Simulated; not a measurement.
Consider the formal exchange of groups at the Si–H bond: `N[SiH]([SiH3])O[SiH3]` + `COC(=O)CCO` → `N[Si](O)([SiH3])O[SiH3]` + `CCC(=O)OC`.

Program: an electronic-structure code. Geometries: PBE0-D4/def2-TZVP. ΔE: electronic, gas phase. CCSD(T)/CBS is the MP2 limit (def2-TZVPP, def2-QZVPP) plus CCSD(T) − MP2 in def2-TZVPP, frozen cores. Functionals use def2-TZVPP. B3LYP here is the variant with VWN-RPA as its local correlation; programs differ in this. Each species was taken in one conformer, which may not be the lowest.

`N[SiH]([SiH3])O[SiH3]`:

Cartesian coordinates in Å:
```
N -1.701 0.707 0.680
Si -0.080 0.969 0.210
Si 1.286 0.046 1.875
O 0.345 0.308 -1.238
Si 0.019 -0.966 -2.207
H -2.468 1.240 0.307
H -2.009 -0.146 1.116
H 0.091 2.434 0.041
H 1.224 0.857 3.121
H 2.703 -0.038 1.429
H 0.818 -1.333 2.196
H -0.047 -2.225 -1.415
H 1.102 -1.077 -3.214
H -1.282 -0.777 -2.902
```

`COC(=O)CCO`:

Cartesian coordinates in Å:
```
C 2.553 0.793 -0.230
O 1.184 0.913 -0.610
C 0.344 0.074 -0.004
O 0.703 -0.753 0.799
C -1.079 0.298 -0.427
C -1.993 -0.828 0.026
O -2.054 -0.941 1.424
H 3.087 1.545 -0.807
H 2.929 -0.204 -0.462
H 2.672 0.975 0.839
H -1.406 1.247 0.011
H -1.108 0.428 -1.513
H -3.009 -0.627 -0.321
H -1.668 -1.771 -0.436
H -1.156 -1.148 1.711
```

`N[Si](O)([SiH3])O[SiH3]`:

Cartesian coordinates in Å:
```
N -0.656 -2.065 0.712
Si -0.600 -0.497 0.037
O -2.130 0.051 -0.193
Si 0.403 -0.286 -2.068
O 0.234 0.371 1.145
Si 0.973 1.805 1.419
H 0.101 -2.386 1.294
H -1.098 -2.826 0.223
H -2.751 -0.113 0.521
H 1.849 -0.635 -1.971
H -0.231 -1.226 -3.034
H 0.295 1.094 -2.614
H 1.583 2.321 0.165
H -0.008 2.798 1.929
H 2.036 1.595 2.433
```

`CCC(=O)OC`:

Z-matrix (Å, degrees):
```
C
C 1 1.514
H 1 1.091 2 110.5
H 1 1.091 2 111.0 3 120.4
H 1 1.091 2 111.0 3 -120.3
C 2 1.503 1 112.9 3 -179.8
H 2 1.095 1 111.6 3 -58.8
H 2 1.094 1 111.7 3 58.9
O 6 1.341 2 111.0 1 -179.2
O 6 1.201 2 125.7 1 0.8
C 9 1.423 6 115.3 2 -179.9
H 11 1.088 9 105.9 6 179.8
H 11 1.091 9 110.7 6 -60.5
H 11 1.091 9 110.7 6 60.1
```

Is it downhill or uphill in electronic energy at CCSD(T)/CBS, and by how much? (Best estimate.)

The program gave: Downhill: ΔE = -46.7 kcal/mol.

What do these levels give: PBE-D4, PBE0-D4, B3LYP-D4, B2PLYP, PBE0, MP2/def2-TZVPP, SCS-MP2/def2-TZVPP, CCSD/def2-TZVPP, HF/def2-QZVPP, SCS-MP2/def2-QZVPP, HF/CBS(def2), MP2/CBS(def2)? (An estimate is asked.)

Computed: PBE-D4 -43.2, PBE0-D4 -44.4, B3LYP-D4 -45.5, B2PLYP -46.2, PBE0 -44.2, MP2/def2-TZVPP -47.6, SCS-MP2/def2-TZVPP -46.6, CCSD/def2-TZVPP -46.1, HF/def2-QZVPP -47.1, SCS-MP2/def2-QZVPP -47.3, HF/CBS(def2) -47.1, MP2/CBS(def2) -48.5 kcal/mol.

Largest T1 diagnostic among the species: 0.013.

From PBE to PBE0 (25 % exact exchange), in def2-TZVPP and without D4, ΔE moves by −1.2 kcal/mol.

Wall-clock times of runs on species here (14 to 15 atoms): PBE-D4/def2-TZVPP single point (4 runs), 2.7 to 4.7 s each on 2 threads, plus one NVIDIA H100 GPU for 3 of the runs; PBE0-D4/def2-TZVPP single point (4 runs), 3.1 to 6.5 s each on 2 threads, plus one NVIDIA H100 GPU for 3 of the runs; B3LYP-D4/def2-TZVPP single point (4 runs), 3.3 to 8.5 s each on 2 threads, plus one NVIDIA H100 GPU for 3 of the runs; CCSD(T)/def2-TZVPP single point (4 runs), 4.2 to 17 s each on one NVIDIA H100 GPU, with 2 threads; PBE0-D4/def2-TZVP relaxation (4 runs), 29 to 63 s each on one NVIDIA H100 GPU, with 2 threads; PBE0-D4/def2-TZVP vibrational analysis, 2.1 min on one NVIDIA H100 GPU, with 2 threads. The processor was AMD EPYC 7R13 (where recorded). Some hosts and some GPUs were shared with other jobs. The program was a development build.
